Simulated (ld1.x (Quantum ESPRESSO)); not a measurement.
# Building the ultrasoft potential for Pm (PBE, scalar-relativistic).

```json
{"Element": "Pm (Z = 61)", "Generator": "ld1.x (Quantum ESPRESSO) 7.5", "Type": "ultrasoft", "Functional": "PBE", "Relativity": "scalar-relativistic", "Frozen core": "[Kr] 4d10 4f4", "Valence charge": "11", "Reference configuration": "5s2 5p6 5d1 6s2 6p0", "Partial waves": "5s (bound): rcut 1.85, rcutus 2.40 bohr; 6s (bound): rcut 1.85, rcutus 2.40 bohr; 5p (bound): rcut 2.25, rcutus 2.55 bohr; 6p (bound, empty): rcut 2.25, rcutus 2.55 bohr; 5d (bound): rcut 1.65, rcutus 2.25 bohr; 5d channel at 2.25 Ry: rcut 1.65, rcutus 2.25 bohr", "Local potential": "all-electron potential smoothed inside 2.35 bohr (lloc = -1)", "Core correction": "Bessel-smoothed model core inside 2.10 bohr", "Augmentation charge": "built from norm-conserving waves at rcut, not smoothed further"}
```

All-electron outer shells of the reference configuration (PBE, scalar-relativistic, ld1.x):

```
shell  level (eV)  outermost node (bohr)  outermost maximum (bohr)
   4d     -129.31                   0.29                      0.60
   5s      -45.21                   0.70                      1.27
   5p      -25.34                   0.75                      1.44
   4f       -7.48                      –                      0.62
   6s       -3.93                   1.70                      3.54
   5d       -2.84                   0.85                      2.04
   6p       -1.34                   2.03                      4.72
```

Task: Is the overlap operator S = 1 + Σ q|β⟩⟨β| positive definite (Bessel basis up to 400 Ry)?

Result: No: its lowest eigenvalue is -0.013, in the p channel, so the generalised eigenproblem breaks down once the basis is large enough.

Its largest configuration-test error is +754 meV (5s2 5p6 5d1 6s1 6p0). Test run stopped at test 2 of 7 (negative rho).

A Bessel basis up to 400 Ry misses an occupied level by 0.75 Ry, so cutoffs and ghosts were not judged. Its overlap operator is not positive definite in a basis up to 400 Ry (lowest eigenvalue p -0.01), so the file is unfit for use: the generalised eigenproblem breaks down once the basis is large enough, and its test numbers describe a broken file. The potential misses its own reference levels by up to 1.1 eV, so it is not fit for use.

The calculation behind this took 1.4 s on one thread (processor not recorded).
